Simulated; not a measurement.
A structure relaxed at PBE-D4/def2-SVP, charge 0, singlet:

Cartesian coordinates in Å:
```
Ru -0.107 -0.731 -0.024
C 1.399 0.846 0.727
C 1.824 0.392 -0.561
C 2.130 -1.018 -0.452
C 1.878 -1.421 0.893
C 1.415 -0.265 1.629
H 1.088 1.867 0.974
H 1.932 1.008 -1.461
H 2.500 -1.660 -1.260
H 2.018 -2.428 1.302
H 1.157 -0.236 2.694
C -1.239 -1.949 0.784
O -1.918 -2.740 1.309
C -0.840 -1.114 -1.677
O -1.272 -1.365 -2.733
C -1.632 0.770 0.239
C -1.562 1.916 -0.764
H -1.485 1.135 1.277
H -2.634 0.301 0.207
H -2.317 2.700 -0.527
H -0.571 2.416 -0.776
H -1.765 1.576 -1.800
```

Give its formula, name or SMILES.

RuCp(CO)2Et (C₉H₁₀O₂Ru).

Summarise the bond lengths by kind (pairs closer than 1.2 times the sum of covalent radii, bridged metal pairs left out).

8 × C–Ru 1.85 to 2.31 Å; 6 × C–C 1.43 to 1.52 Å; 2 × C–O 1.17 Å; 10 × C–H 1.10 to 1.11 Å. The metal has 8 neighbours: C 2.31 Å, C 2.30 Å, C 2.30 Å, C 2.29 Å, C 2.29 Å, C 1.85 Å, C 1.85 Å, C 2.16 Å.

In the def2 sets Ru takes a core potential; there is no spin–orbit coupling.

The PBE-D4/def2-SVP relaxation behind this (22 atoms in its input) took 20 s (wall time) on one NVIDIA H100 GPU, with 2 threads of AMD EPYC 7R13. The host and GPU were shared, so the time is rough. The program was a development build.
